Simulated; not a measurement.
Trial structure: Disilazane, multiplicity 3.

```xyz
10

Si     1.5050    -0.2887     0.3395
N      0.0648    -0.0954    -0.5715
Si    -1.5028     0.3612    -0.0958
H      2.5910    -0.4187    -0.6077
H      1.5968     0.9381     1.1686
H      1.4665    -1.4462     1.2352
H      0.1256    -0.5918    -1.4563
H     -2.2269    -0.6738     0.6905
H     -2.2431     0.6235    -1.3754
H     -1.3768     1.5917     0.6729
```
Charge 0, spin multiplicity 3.

Level of theory: PBE0/def2-TZVP, unrestricted.

After 69 energy evaluations the energy has fallen by 1.81 eV and it ends as a complex of H6NSi2 + H (closest contact H6···H7 2.9 Å), SMILES [H].[SiH2]N[SiH3]. Against the intended bonding: No longer counted as bonds: Si1–H6 (1.46 → 4.97 Å). The end point (C1): very flat minimum (lowest mode 12 cm⁻¹; its symmetry is not resolved).

Final geometry:
```xyz
10

Si     1.6944     0.6868     0.4974
N      0.2677    -0.1405    -0.0248
Si    -1.3717     0.4140     0.0222
H      2.8479     0.2317    -0.3370
H      1.4619     2.1490     0.3193
H      0.2476    -3.9954    -0.3267
H      0.4007    -1.1147    -0.2624
H     -2.2016    -0.3833     0.9663
H     -2.0076     0.3229    -1.3201
H     -1.3392     1.8293     0.4657
```

At this level the state lies 3.92 eV above the end found at multiplicity 1. At the end point <S²> = 2.00. Which piece holds the spin is not read from the run. Distances between the pieces and their soft modes are only loosely converged. Bonds are judged by distance (1.2 times the sum of covalent radii, 1.32 for bridging hydrogen, 1.5 where pieces are held stiffly; atoms across a flat four-ring of two O, N, S or halogen bridges, and doubly bridged s-block atoms, are not joined).
